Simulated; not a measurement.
The gradient vanishes at this geometry of [PH3]+.

```xyz
4

P      0.0000     0.0000     0.0000
H     -0.6979     0.0000     1.2088
H     -0.6979     0.0000    -1.2088
H      1.3958     0.0000     0.0000
```
Charge +1, spin multiplicity 2.

Q: Minimum or saddle, according to frozen-core CCSD(T)/def2-TZVP, unrestricted as run?

A: First-order saddle, 662i cm⁻¹. Vibrational wavenumbers (cm⁻¹): 662i, 1028, 1028, 2506, 2596, 2596. The lowest imaginary mode moves mainly H2, H3, H4. Stepping along it and relaxing lowers the energy by 3.06 kcal/mol: the bonds are kept, in a shape that is pyramidal, angles summing to 340° (that point against this one: another conformation or arrangement), and the point group is then C3v (minimum). At the final point <S²> of the reference = 0.76.
